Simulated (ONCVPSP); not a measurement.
**Building the ONCV potential for Dy (PBE, scalar-relativistic).**

The input file (ONCVPSP 4.0.1):

```
# ATOM AND REFERENCE CONFIGURATION
# atsym  z   nc   nv     iexc    psfile
  Dy 66.00    8    5        4      upf
#
#   n    l    f
    1    0    2.00
    2    0    2.00
    2    1    6.00
    3    0    2.00
    3    1    6.00
    3    2   10.00
    4    0    2.00
    4    1    6.00
    4    2   10.00
    4    3   10.00
    5    0    2.00
    5    1    6.00
    6    0    2.00
#
# PSEUDOPOTENTIAL AND OPTIMIZATION
# lmax
    3
#
#   l,   rc,      ep,       ncon, nbas, qcut
    0    1.85    0.00    4    7    5.40
    1    2.25    0.00    4    7    6.30
    2    0.95    0.00    3    8   13.20
    3    1.10    0.00    4    9   16.20
#
# LOCAL POTENTIAL
# lloc, lpopt,  rc(5),   dvloc0
    4    2    0.60    2.00
#
# VANDERBILT-KLEINMAN-BYLANDER PROJECTORs
# l, nproj, debl
    0    2    2.20
    1    2    1.30
    2    2    1.10
    3    3    3.40
#
# MODEL CORE CHARGE
# icmod, fcfact, rcfact
    3    3.50    1.10
#
# LOG DERIVATIVE ANALYSIS
# epsh1, epsh2, depsh
   -7.00    5.00    0.04
#
# OUTPUT GRID
# rlmax, drl
    6.00    0.01
#
# TEST CONFIGURATIONS
# ncnf
    4
# nvcnf
#   n    l    f
    5
    4    2   10.00
    4    3   10.00
    5    0    2.00
    5    1    6.00
    6    0    1.00
#
    5
    4    2   10.00
    4    3   10.00
    5    0    2.00
    5    1    6.00
    6    0    0.00
#
    5
    4    2   10.00
    4    3    9.00
    5    0    2.00
    5    1    6.00
    6    0    0.00
#
    6
    4    2   10.00
    4    3   10.00
    5    0    2.00
    5    1    6.00
    6    0    0.00
    6    1    1.00
#
```

Command:

```bash
oncvpsp.x < Dy.dat > Dy.out
```

The program printed (shortened: citation, most of the input echo, consistency checks and plot data are left out):

```
ONCVPSP  (Optimized Norm-Conservinng Vanderbilt PSeudopotential)
scalar-relativistic version 4.0.1

sratom123: lschfb convergence ERROR n,l,iter=   4   3   4
```

The run stopped because the all-electron bound-state solver failed for one shell.

The run took about 0.05 s on one core of a shared server CPU.
